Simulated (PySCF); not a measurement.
Molecule: `BN([SiH3])[SiH2]Br`, BBrH7NSi2.

Geometry (Å), atoms numbered from 1 in this order:
```xyz
12

B     0.0876    1.6834   -0.4010
N    -0.0117    0.3262   -0.0445
Si   -1.5125   -0.5898   -0.2143
Si    1.3525   -0.5195    0.6302
Br    2.0186   -2.0426   -0.8132
H     1.0990    2.2527   -0.2368
H    -0.8411    2.2303   -0.8550
H    -1.2060   -1.7994   -0.9785
H    -1.9280   -0.9309    1.1508
H    -2.4711    0.2625   -0.8977
H     2.4790    0.3734    0.8140
H     0.9350   -1.2471    1.8200
```

Frames of a GFN2-xTB Langevin trajectory at 200 K; GIAO PBE0/pcSseg-1 shieldings in PySCF 2.14.0 with density-fitted response routines, gas phase, non-relativistic; equivalent atoms averaged within each frame.

References, each an isolated molecule treated in the same way: BF3·OEt2 for $^{11}$B (σref 100.07); $^{15}$N (σref 267.73) vs NH3; TMS for $^{29}$Si (σref 349.16) and $^{1}$H (σref 31.72); HBr for $^{79}$Br (σref 2622.05). The references are static minima.

Task: How do the shifts (ppm) fluctuate along the trajectory?

Result: 
| time (fs) | B1 | N2 | Si4 | Si3 | Br5 | H11/H12 | H6/H7 | H8/H9/H10 |
| --- | --- | --- | --- | --- | --- | --- | --- | --- |
| optimised geometry | 49.1 | 141.9 | -3.1 | -37.9 | 7 | 5.81 | 5.46 | 5.03 |
| 250 | 48.1 | 144.4 | -2.6 | -35.5 | -7 | 5.72 | 5.55 | 4.79 |
| 425 | 46.5 | 157.9 | -3.4 | -36.5 | 17 | 6.35 | 5.37 | 4.82 |
| 625 | 51.5 | 135.1 | -4.0 | -42.4 | 33 | 6.35 | 5.93 | 5.30 |
| 800 | 50.5 | 139.1 | 7.0 | -36.5 | 23 | 5.98 | 5.09 | 5.66 |
| 1000 | 47.9 | 133.3 | -21.5 | -29.1 | -47 | 5.91 | 5.97 | 5.36 |
| mean of frames | 48.9 | 142.0 | -4.9 | -36.0 | 4 | 6.06 | 5.58 | 5.19 |
| standard deviation | 2.0 | 9.9 | 10.3 | 4.7 | 32 | 0.28 | 0.37 | 0.37 |

5 frames give an uncertainty of the mean of about the standard deviation over 2.2 at best, since frames this close in time may not be independent; classical motion lacks zero-point vibration, and the reference would need the same averaging.

Time and hardware: 6 timed runs behind this (PBE0/pcSseg-1 NMR shielding; inputs of 12 atoms) took 17 to 45 s of wall time each (median 41 s), on one thread of Intel Xeon at 2.5 GHz (where recorded). Some hosts were shared with other jobs, which can slow a run.
